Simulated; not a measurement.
These are the eigenvalues of the occupied orbitals of an atom or ion with whole-number occupations (eV). All-electron calculation, scalar-relativistic Kohn-Sham, OLYP, spin-polarised, spherical densities, point nucleus. Program: a radial shooting solver on a logarithmic mesh with Libxc functionals.

1s down: -128971.6
1s up: -128971.6
2s up: -24527.56
2s down: -24527.51
2p up: -20033.54
2p down: -20033.50
3s up: -6282.154
3s down: -6281.281
3p up: -5048.422
3p down: -5047.501
3d up: -4055.216
3d down: -4054.481
4s up: -1643.448
4s down: -1642.844
4p up: -1241.359
4p down: -1240.833
4d up: -863.5950
4d down: -863.0061
4f up: -471.8758
4f down: -470.9865
5s up: -375.5819
5s down: -372.8070
5p up: -248.9068
5p down: -245.3536
5d up: -122.7442
5d down: -118.4541
6s up: -57.6622
6s down: -53.3620
6p up: -27.0815
6p down: -23.8656
5f up: -8.4300
7s up: -4.4491
7s down: -3.6843
6d up: -2.2032

Which element is it, and in what charge state? The configuration may be excited. Open shells, if any, are filled with parallel spins first.

Answer. Z = 96, curium, charge 0: Cm in [Rn] 5f7 6d1 7s2. The list shows which subshells hold electrons but not how many an open one holds; the 1s level, -4739.6 hartree, gives Z - s = 97.4 by -(Z - s)^2/2, which with screening and relativity narrows Z to a few neighbours, and the depths of the outer levels then fix element, charge and occupations together.

Run time: the run behind this needed 0.6 s of wall time on one thread (processor not recorded).
